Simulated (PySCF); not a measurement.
**Th⁷⁸⁺ (thorium, charge +78): Hartree-Fock from Schrödinger to Dirac-Coulomb-Breit**

Occupied: 1s1/2, 2s1/2, 2p1/2, 2p3/2, 3s1/2. Hartree-Fock calculated with PySCF 2.14 in an uncontracted even-tempered set (19 s from 14 bohr⁻², ratio 2.3; 17 p from 17 bohr⁻², ratio 2.3), Gaussian nucleus throughout. NR is non-relativistic, sf-X2C the spin-free one-electron X2C Hamiltonian, X2C adds the bare one-electron spin-orbit term, X2C-SNSO screens it by Boettger's factors, DC is four-component Dirac-Coulomb, and the Gaunt and Breit terms are added at first order (total energies over the DC spinors, levels after relaxing the spinors in that mean field). QED terms are absent. Levels marked empty are virtual spinors of this ion; the basis has s and p functions only, so 3d, which can lie below the n = 4 levels, is absent.

| level (eV) | NR | sf-X2C | X2C | X2C-SNSO |
| --- | --- | --- | --- | --- |
| 1s1/2 | -103986.0 | -118014.9 | -117961.6 | -117964.3 |
| 2s1/2 | -23768.9 | -27887.0 | -27873.7 | -27874.4 |
| 2p1/2 | -23277.8 | -24588.6 | -27265.4 | -27187.8 |
| 2p3/2 | -23277.8 | -24588.6 | -23638.2 | -23657.7 |
| 3s1/2 | -10046.9 | -11359.0 | -11356.6 | -11356.7 |
| 3p1/2 (empty) | -9756.6 | -10288.8 | -11007.0 | -10986.6 |
| 3p3/2 (empty) | -9756.6 | -10288.8 | -10026.9 | -10032.3 |
| 4s1/2 (empty) | -5456.4 | -6008.9 | -6008.0 | -6008.0 |

Problem. Where do the four-component calculations put these levels?

Solution. 1s1/2: DC -118144.5, DC+Gaunt -117681.4, DC+Breit -117711.5; 2s1/2: DC -27903.8, DC+Gaunt -27849.1, DC+Breit -27853.5; 2p1/2: DC -27213.9, DC+Gaunt -27120.3, DC+Breit -27128.6; 2p3/2: DC -23675.9, DC+Gaunt -23618.4, DC+Breit -23627.0; 3s1/2: DC -11363.9, DC+Gaunt -11349.1, DC+Breit -11350.9; 3p1/2 (empty): DC -10993.6, DC+Gaunt -10969.5, DC+Breit -10972.5; 3p3/2 (empty): DC -10036.3, DC+Gaunt -10021.3, DC+Breit -10024.4; 4s1/2 (empty): DC -6010.7, DC+Gaunt -6005.1, DC+Breit -6005.9 (eV).

```tsv
Hamiltonian	E (hartree)	E − E(DC) (hartree)	CPU seconds
NR	-16169.0286	1931.2158	0.65
sf-X2C	-18031.8679	68.3765	0.49
X2C	-18090.9295	9.3149	0.49
X2C-SNSO	-18087.9922	12.2522	0.49
DC	-18100.2444	0.0000	22
DC+Gaunt	-18071.6944	28.5500	38
DC+Breit	-18074.1334	26.1111	110
```

Weight of the small component: 1s1/2 0.121, 2s1/2 0.0291, 2p1/2 0.0290, 2p3/2 0.0250, 3s1/2 0.0115, 3p1/2 0.0113, 3p3/2 0.0103, 4s1/2 0.00594.

Koopmans' value for the highest occupied level at DC+Breit: 11350.9 eV, against an ionisation energy of 11340 ± 120 eV (theoretical estimate listed by NIST; NIST Atomic Spectra Database, ionization energies); the former lacks relaxation, correlation, QED and recoil.

The whole ladder took 170 s of wall time on 1 thread of Neoverse-V1 (shared host), launched as `OMP_NUM_THREADS=1 python relrun2.py TASK.json OUT` (a driver that calls PySCF for each Hamiltonian).

Dirac-Coulomb iterations, started from the X2C spinors:

```
with_ssss True, with_gaunt False, with_breit False
light speed = 137.03599967994
init E= -17899.3524610933
cycle= 1 E= -18100.2385069646  delta_E= -201  |g|= 6.27  |ddm|= 0.276
cycle= 2 E= -18100.2443999836  delta_E= -0.00589  |g|= 0.0748  |ddm|= 0.0144
cycle= 3 E= -18100.2444038883  delta_E= -3.9e-06  |g|= 0.00175  |ddm|= 0.000539
cycle= 4 E= -18100.2444038907  delta_E= -2.32e-09  |g|= 1e-05  |ddm|= 1.09e-05
```
